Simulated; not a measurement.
Program: an electronic-structure code. Geometries: PBE0-D4/def2-TZVP. ΔE: electronic, gas phase. CCSD(T)/CBS adds triple-zeta CCSD(T) − MP2 to the extrapolated MP2 energy (def2 sets, frozen cores). This one scheme is used for every species. Functionals use def2-TZVPP. Each species was taken in one conformer, which may not be the lowest. Close contacts that the SMILES don't draw, and that count in the energies: F···Al 2.06 Å in `[CH3][AlH][SiH2]CF`.

Reaction (cleavage of the Si–Al bond): `[CH3][AlH][SiH2]CF` + CH₃OH → `CO[SiH2]CF` + `[CH3][AlH2]`

`[CH3][AlH][SiH2]CF`:

```xyz
13

C     0.675   -2.184    0.442
Al   -0.700   -0.796    0.405
Si   -0.092    1.559    0.790
C    -0.130    1.520   -1.138
F    -0.458    0.108   -1.432
H     0.459   -2.978   -0.279
H     1.674   -1.796    0.228
H     0.715   -2.654    1.431
H    -2.250   -1.156    0.400
H    -1.051    2.609    1.235
H     1.272    2.001    1.199
H    -0.927    2.082   -1.623
H     0.813    1.683   -1.658
```

CH₃OH:

Z-matrix (Å, degrees):
```
C
O 1 1.409
H 1 1.097 2 112.4
H 1 1.090 2 107.0 3 -118.5
H 1 1.097 2 112.4 3 123.0
H 2 0.959 1 108.5 3 -61.6
```

`CO[SiH2]CF`:

```xyz
12

C     0.032   -1.773    0.718
O    -0.552   -0.534    1.061
Si    0.038    0.913    0.574
C    -0.212    1.199   -1.277
F     0.527    0.271   -2.013
H    -0.429   -2.548    1.333
H     1.111   -1.773    0.907
H    -0.136   -2.011   -0.337
H     1.497    1.003    0.860
H    -0.722    1.957    1.306
H    -1.265    1.093   -1.562
H     0.113    2.204   -1.570
```

`[CH3][AlH2]`:

Z-matrix (Å, degrees):
```
C
Al 1 1.950
H 1 1.093 2 112.5
H 1 1.093 2 112.6 3 123.1
H 1 1.097 2 109.5 3 -118.4
H 2 1.590 1 120.6 3 29.8
H 2 1.590 1 120.6 3 -151.5
```

```
             species  r2SCAN-D4 energy (Eh)
`[CH3][AlH][SiH2]CF`             -712.72660
               CH₃OH             -115.70611
        `CO[SiH2]CF`             -544.96466
       `[CH3][AlH2]`             -283.49008
```

Q: Work out ΔE.

A: ΔE = (-544.96466) + (-283.49008) − (-712.72660) − (-115.70611) = -0.02203 Eh = -13.8 kcal/mol. CCSD(T)/CBS gives -15.2 kcal/mol.

Largest T1 diagnostic among the species: 0.012.

In def2-TZVPP, CCSD(T) changes the Hartree–Fock value by +9.0 kcal/mol (the triples alone add +1.4 kcal/mol) and MP2 changes it by +6.9 kcal/mol. From PBE to PBE0 (25 % exact exchange), in def2-TZVPP and without D4, ΔE moves by −1.9 kcal/mol.

Wall-clock times of runs on species here (6 to 13 atoms): PBE0-D4/def2-TZVPP single point (4 runs), 1.2 to 4.1 s each; r2SCAN-D4/def2-TZVPP single point (4 runs), 2.3 to 6.5 s each; PBE0-D4/def2-TZVP relaxation (4 runs), 4.3 to 56 s each; PBE0-D4/def2-TZVP vibrational analysis (3 runs), 29 s to 3.6 min each; CCSD(T)/def2-TZVPP single point (4 runs), 6 s to 4.1 min each. They ran on 2 to 4 threads of Arm Neoverse V2 (where recorded). Some hosts were shared with other jobs. The program was a development build.
